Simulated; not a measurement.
Series: M@Si12 hexagonal prisms. Gas-phase values, no solvent. Each species was relaxed from one start; no search for lower structures was made at this level. The W, Ru and Os clusters were run as singlets and the V, Nb and Ta clusters as doublets; multiplicities were assumed. In the def2 sets, heavy atoms carry core potentials.

These are the program with PBE0-D3(BJ)/def2-TZVP // r2SCAN-D4/def2-SVP values and carry that method's errors. Mulliken charges depend strongly on the basis set and are not physical charges: Löwdin analysis of the same densities makes the central atom negative in all six.

| species | charge on the central atom (Mulliken) (e) | coordination number | mean distance from the central atom to its bonded neighbours (Å) |
|---|---|---|---|
| M = W (W@Si12) | 0.60 | 12 | (withheld) |
| M = Ru | -0.15 | 12 | (withheld) |
| M = Os (Os@Si12) | (withheld) | 12 | 2.640 |
| M = V (V@Si12) | 0.21 | 12 | 2.638 |
| M = Nb | -0.17 | 12 | 2.692 |
| M = Ta (Ta@Si12) | 0.57 | 12 | 2.698 |

### Question
Some entries are withheld; supply them.

### Answer

- M = W (W@Si12), mean distance from the central atom to its bonded neighbours (Å): 2.667
- M = Ru, mean distance from the central atom to its bonded neighbours (Å): 2.627
- M = Os (Os@Si12), charge on the central atom (Mulliken) (e): 1.11
